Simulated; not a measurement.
Values are calculated unless marked as measured or tabulated.
Q: Ionisation of Rf, [Rn] 5f14 6d2 7s2, to Rf+, [Rn] 5f14 6d1 7s2, under several functionals. Scalar-relativistic Kohn-Sham, spin-unpolarised, spherical densities, finite nucleus; a radial shooting solver on a logarithmic mesh with Libxc functionals. Known Delta-SCF values: Wu-Cohen GGA 5.658 eV; exchange-only r2SCAN 4.550 eV; MS2 meta-GGA 5.634 eV. What does revPBE give, and what is its highest occupied eigenvalue?

A: 5.535 eV by Delta-SCF; the 6d eigenvalue is -2.097 eV. NIST: 6.02 eV (theoretical).

Beside tabulated values, note that spin-unpolarised runs miss the spin-polarisation part of the exchange energy of open shells, and scalar-relativistic runs lack spin-orbit coupling.

Time and hardware: 22 timed runs behind this took 0.23 to 0.28 s of wall time each (median 0.26 s), on one thread (processor not recorded).
